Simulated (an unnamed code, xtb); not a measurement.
## Ligand exchange: C3H9Ga + BH(CH3)(NH2) → C2H8GaN + BH(CH3)2

Species: C3H9Ga `C[CH2][GaH][CH3]`, singlet; BH(CH3)(NH2), singlet; C2H8GaN `C[CH2][GaH][NH2]`, singlet; BH(CH3)2, singlet. The partners trade CH3 for NH2: Ga–CH3 and B–NH2 bonds give way to Ga–NH2 and B–CH3.

Shapes, held fixed at every level: PBE0-D4/def2-TZVP. Flexible molecules stand in one conformer, not always the lowest. Programs: unnamed code, xtb 6.7.1, xtb 6.7.1 later snapshot. The zero-point and thermal change to 298 K, harmonic and unscaled (PBE0-D4/def2-TZVP), is -3.9 kJ/mol.

Estimate ΔH(298 K) of this reaction.

The highest level, CCSD(T)/def2-TZVPP, gives ΔH(298 K) = +66.5 kJ/mol; the levels span +40.3 to +72.2. The column of differences is taken from that level and isn't an error. No measured value is set beside it here. Relativity is left out for Ga. Outer-core shells of Ga are correlated in most correlated rows, in sets that cover them unevenly. Core time is wall time times threads, on shared x86 and Arm servers, and rough.

```json
{"level": "GFN1-xTB", "kind": "semi-empirical", "ΔH(298 K) (kJ/mol)": "+40.3", "less CCSD(T)/def2-TZVPP": "-26.2", "core time (sum over the molecules)": "–"}
{"level": "HF/def2-SVP", "kind": "Hartree–Fock", "ΔH(298 K) (kJ/mol)": "+67.8", "less CCSD(T)/def2-TZVPP": "+1.3", "core time (sum over the molecules)": "–"}
{"level": "PBE-D4/def2-TZVPP", "kind": "GGA", "ΔH(298 K) (kJ/mol)": "+68.9", "less CCSD(T)/def2-TZVPP": "+2.4", "core time (sum over the molecules)": "30 s"}
{"level": "B3LYP-D4/def2-TZVPP", "kind": "global hybrid", "ΔH(298 K) (kJ/mol)": "+67.3", "less CCSD(T)/def2-TZVPP": "+0.8", "core time (sum over the molecules)": "54 s"}
{"level": "PBE0-D4/def2-TZVPP", "kind": "global hybrid", "ΔH(298 K) (kJ/mol)": "+68.9", "less CCSD(T)/def2-TZVPP": "+2.4", "core time (sum over the molecules)": "34 s"}
{"level": "B2PLYP/def2-TZVPP", "kind": "double hybrid", "ΔH(298 K) (kJ/mol)": "+66.6", "less CCSD(T)/def2-TZVPP": "+0.1", "core time (sum over the molecules)": "63 s"}
{"level": "MP2/def2-SVP", "kind": "perturbation theory", "ΔH(298 K) (kJ/mol)": "+72.2", "less CCSD(T)/def2-TZVPP": "+5.7", "core time (sum over the molecules)": "–"}
{"level": "CCSD(T)/def2-SVP", "kind": "coupled cluster or CI", "ΔH(298 K) (kJ/mol)": "+71.9", "less CCSD(T)/def2-TZVPP": "+5.4", "core time (sum over the molecules)": "72 s"}
{"level": "CCSD(T)/def2-TZVPP", "kind": "coupled cluster or CI", "ΔH(298 K) (kJ/mol)": "+66.5", "less CCSD(T)/def2-TZVPP": "0.0", "core time (sum over the molecules)": "29 min"}
```

Time and hardware: 52 timed runs behind this, on 1 to 4 threads of various AMD EPYC, Arm Neoverse and Intel Xeon processors (where recorded). For example: PBE0-D4/def2-TZVPP single point in the unnamed code (4 runs, 9 to 13 atoms), 1.8 to 3.2 s each on 2 to 4 threads; CCSD(T)/def2-SVP single point in the unnamed code (4 runs, 9 to 13 atoms), 1.4 to 8 s each on 2 to 4 threads; PBE0-D4/def2-TZVP vibrational analysis in the unnamed code (4 runs, 9 to 13 atoms), 65 s to 2.8 min each on 2 to 4 threads. The times give a sense of scale, and aren't a controlled comparison. Some hosts were shared, and the unnamed code was a development build.
